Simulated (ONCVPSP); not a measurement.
**Building the ONCV potential for La (Z = 57) (PBE, scalar-relativistic).**

```json
{
  "Element": "La",
  "Generator": "ONCVPSP 4.0.1",
  "Type": "optimised norm-conserving Vanderbilt (ONCV)",
  "Functional": "PBE",
  "Relativity": "scalar-relativistic",
  "Frozen core": "[Kr] 4d10",
  "Valence charge": "11",
  "Reference configuration": "5s2 5p6 5d1 6s2",
  "Partial waves": "5s+6s: rc 2.00 bohr, ncon 3, nbas 7, qcut 7.1 1/bohr, 2 projectors; 5p: rc 2.90 bohr, ncon 3, nbas 6, qcut 5.9 1/bohr, 2 projectors, debl 2.1 Ha; 5d: rc 2.55 bohr, ncon 5, nbas 8, qcut 3.2 1/bohr, 3 projectors, debl 2.4 Ha; f scattering state at 0.17 Ha: rc 2.55 bohr, ncon 5, nbas 9, qcut 3.9 1/bohr, 2 projectors, debl 1.5 Ha",
  "Local potential": "polynomial inside 1.30 bohr (lpopt 5, dvloc0 0 Ha)",
  "Core correction": "Teter function, fcfact 5, rcfact 1"
}
```

Does the generator finish with these settings?

No. ONCVPSP 4.0.1 stopped with "ERROR pspot: first pseudo wave function has node, program will stop": the optimised pseudo-wave of the first projector has a node, so the radial equation cannot be inverted for a potential. It happened in the s channel.

Cost: the ONCVPSP run behind this lasted 0.3 s of wall time on one thread (processor not recorded).
